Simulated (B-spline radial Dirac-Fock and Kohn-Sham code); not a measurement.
**Neutral seaborgium: differential elastic cross section for electrons at 500 eV**

Level of theory: relativistic (Dirac) partial waves in the static field of the Dirac-Fock atom with Furness-McCarthy exchange, without polarisation or absorption potentials; a B-spline atomic structure program.

```tsv
θ (°)	dσ/dΩ (a₀²/sr)	Sherman function
0	147	0.000
1	144	0.000
2	135	-0.001
3	122	-0.001
5	88.6	-0.003
7	57.0	-0.005
10	25.2	-0.010
15	6.31	-0.013
20	3.38	0.029
25	3.10	0.068
30	2.51	0.091
40	0.531	0.137
50	0.166	-0.370
60	0.940	-0.032
70	0.814	0.058
80	0.133	0.235
90	0.102	-0.553
100	0.411	-0.269
110	0.287	-0.291
120	0.0327	-0.464
130	0.129	0.267
140	0.211	0.186
150	0.0280	0.381
160	0.186	-0.104
170	0.952	-0.024
180	1.44	0.000
```

Q: What integrated cross sections go with this distribution?

A: The total elastic cross section is 14.3 a₀², the first transport cross section 3.67 a₀² and the second, weighted with (3/2) sin²θ, 5.08 a₀². The mean deflection is ⟨1 − cos θ⟩ = 0.257, and 9.8 % of the collisions scatter beyond 90°.

On this grid of angles the cross section has minima near 50°, 90°, 120°, 150°, from interference among the few low partial waves with large phase shifts.

Phase shifts modulo π (rad) for κ = −1 to −5: 1.437, -1.133, -0.418, 0.066, 0.402.

Values without a named source are computed, but for edge energies of neutral atoms, which are taken from tables.
